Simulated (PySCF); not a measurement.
Here is a job for PySCF.
```python
from pyscf import gto, scf

mol = gto.M(
    atom='''
C    -1.127565   -0.862546   -0.007794
C    -0.074374    0.295099   -0.236545
C     1.339935   -0.412867   -0.222631
O    -0.186799    1.301155    0.577998
H    -0.989412   -1.287286    0.986281
H    -1.026489   -1.655066   -0.754212
H    -2.133172   -0.447923   -0.065371
H    -0.223500    0.578761   -1.355591
H     1.527671   -0.828570    0.767128
H     1.399438   -1.212963   -0.965429
H     2.111883    0.325699   -0.434973
''',
    basis='6-31g**',
    charge=-1,
    spin=0,
    verbose=3,
)

mf = scf.RHF(mol)
mf.kernel()
```

Problem. Predict the number of basis functions from HF/6-31G** in PySCF.

Solution. 91

Problem. What nuclear repulsion energy does HF/6-31G** give?

Solution. 125.5422 Eh

Problem. What HOMO-LUMO gap does HF/6-31G** give?

Solution. 13.71 eV. The LUMO of this anion is unbound, so its energy and the gap are set by the basis, which lacks diffuse functions; adding them would lower both strongly.

Problem. Give the Mulliken (on the basis functions themselves) charges in atom order at the level HF/6-31G**.

Solution. C1 -0.32, C2 0.43, C3 -0.32, O4 -0.92, H5 0.05, H6 0.01, H7 0.06, H8 -0.11, H9 0.05, H10 0.01, H11 0.06

Problem. Estimate the total energy that HF/6-31G** returns for this input.

Solution. -192.4812 Eh

Problem. Give the HOMO energy at the level HF/6-31G**.

Solution. -2.38 eV
